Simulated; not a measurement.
Q: Valence configurations of neutral americium (all share [Rn]). Method: scalar-relativistic Kohn-Sham, PBE, spin-unpolarised, spherical densities, finite nucleus; Fermi nuclear charge, rms radius 5.9048 fm; computed with a radial shooting solver on a logarithmic mesh with Libxc functionals. Order these by energy: 5f6 6d1 7s2; 5f7 7p2; 5f7 7s2; 5f7 7s1 7p1; 5f6 7s2 7p1; 5f6 6d1 7s1 7p1; 5f7 6d1 7s1; 5f6 6d2 7s1.

A: From the lowest, in eV above it: 5f7 7s2 0.000; 5f6 6d1 7s2 2.661; 5f7 6d1 7s1 2.705; 5f7 7s1 7p1 3.052; 5f6 7s2 7p1 4.098; 5f6 6d2 7s1 5.053; 5f6 6d1 7s1 7p1 6.102; 5f7 7p2 6.336. NIST lists [Rn] 5f7 7s2 as the ground configuration; this level of theory agrees among the configurations tried. The energies are those of spherical spin-averaged densities, not of single terms. No valid solution was reached for [Rn] 5f9; [Rn] 5f8 7s1.

Timing: 10 timed runs behind this (2 unconverged or failed) lasted 0.2 to 2 s of wall time each (median 0.2 s), on one thread (processor not recorded).
